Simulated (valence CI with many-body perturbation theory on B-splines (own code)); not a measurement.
The numbers below are computed, except where a source is named.
# Ra49+ in three bases

Level of theory: configuration interaction combined with many-body perturbation theory (CI+MBPT): three valence electrons over a frozen Dirac-Fock core [Kr], a basis of 7 s, 7 p, 8 d, 6 f, 4 g, 1 h functions for each j, with the one-electron correlation potential Σ1 (screened to all orders), the two-electron term Σ2, the three-electron term Σ3, Breit, model QED; selected single and double excitations, second order for the rest, scaled by the run's own slope (own B-spline code, finite nucleus).

No measured spectrum was set against this ion. As an estimate, large intervals hold to a few tenths of a per cent, small ones and those within an open d or f shell to about a per cent. Only levels of the ground parity were solved; by the run's estimate the other parity begins above the list, which can be wrong where configurations are misplaced.

The reference run has the lowest level (4d3/2^3) J=3/2 and an ionisation energy of 2732.96 eV. Its largest variational space holds 4845 state functions.

Levels are named by their leading jj configuration (3d3/2^4 stands for four electrons in 3d with j = 3/2), which in mixed levels can hold well under half, so a name can repeat and another be missing. Letters in brackets count levels of one name in rising energy.

Changed runs:
A. basis 6 s, 6 p, 5 d, 5 f, 1 g
B. basis 5 s, 5 p, 4 d, 4 f

Excitation energies of the reference run in cm⁻¹, and shifts in cm⁻¹:

```csv
Level,Reference,A,B
(4d3/2^2 4d5/2) J=5/2 [a],341322,-186,-537
(4d3/2^2 4d5/2) J=3/2,363815,-140,-166
(4d3/2^2 4d5/2) J=9/2,384239,+11,+226
(4d3/2^2 4d5/2) J=7/2,384465,-22,+94
(4d3/2^2 4d5/2) J=1/2,386173,-73,+142
(4d3/2^2 4d5/2) J=5/2 [b],479816,+104,+751
(4d3/2 4d5/2^2) J=7/2 [a],718394,-176,-461
(4d3/2 4d5/2^2) J=9/2,739581,-121,-195
(4d3/2 4d5/2^2) J=3/2 [a],756152,-85,-113
(4d3/2 4d5/2^2) J=1/2,768525,-33,+283
(4d3/2 4d5/2^2) J=5/2 [a],770930,-96,+35
(4d3/2 4d5/2^2) J=11/2,778084,+19,+419
Ionisation energy (eV),2732.96,-0.048,-0.12
```

Timing: 3 timed runs behind this took 26 to 33 s of wall time each, on one thread of Intel Xeon Platinum 8559C (Emerald Rapids). The hosts were shared with other jobs, which can slow a run.
